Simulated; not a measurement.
Reactions of C3H7BOSi (`CC#CB(O)[SiH3]`).

Computed with an electronic-structure code on PBE0-D4/def2-TZVP structures; ΔE is electronic, products minus reactants. CCSD(T)/CBS adds triple-zeta CCSD(T) − MP2 to the extrapolated MP2 energy (def2 sets, frozen cores). This one scheme is used for every species. Functionals use def2-TZVPP. Each species was taken in one conformer, which may not be the lowest.

```
                                                   reaction  CCSD/CBS(def2) (kJ/mol)  B2PLYP (kJ/mol)  HF/CBS(def2) (kJ/mol)  PBE-D4 (kJ/mol)  CCSD(T)/CBS(def2) (kJ/mol)
`CC#CB(O)[SiH3]` + `O[SiH3]` → `OB([SiH3])O[SiH3]` + `C#CC`                      -85              -79                    -92              -70                         -83
        `CC#CB(O)[SiH3]` + `C=O` → `O=CB(O)[SiH3]` + `C#CC`                       49               54                     58               54                          49
                     `CC#CB(O)[SiH3]` → `CC#CBO` + `[SiH2]`                      213              213                    192              233                         219
            `CC#CB(O)[SiH3]` + H–F → `OB(F)[SiH3]` + `C#CC`                      -93              -95                   -114              -82                         -88
                `CC#CB(O)[SiH3]` + H₂ → `OB[SiH3]` + `C#CC`                       33               39                     17               51                          39
      `CC#CB(O)[SiH3]` + `BNCC` → `BN([SiH3])CC` + `CC#CBO`                      -53              -49                    -61              -30                         -52
`CC#CB(O)[SiH3]` + `N[SiH3]` → `OB([SiH3])N[SiH3]` + `C#CC`                      -64              -58                    -63              -54                         -63
```

Largest T1 diagnostic: 0.016, for `O=CB(O)[SiH3]`.

Wall-clock times of runs on species here (2 to 15 atoms): PBE-D4/def2-TZVPP single point (16 runs), 0.1 to 6 s each; PBE0-D4/def2-TZVPP single point (16 runs), 0.05 to 7 s each; PBE0-D4/def2-TZVP relaxation (16 runs), 0.15 s to 1.8 min each; CCSD(T)/def2-TZVPP single point (16 runs), 0.1 s to 24 min each; PBE0-D4/def2-TZVP vibrational analysis (14 runs), 0.15 s to 7.2 min each. They ran on 2 to 4 threads of various AMD EPYC, Arm Neoverse and Intel Xeon processors (where recorded). Some hosts were shared with other jobs. The program was a development build.
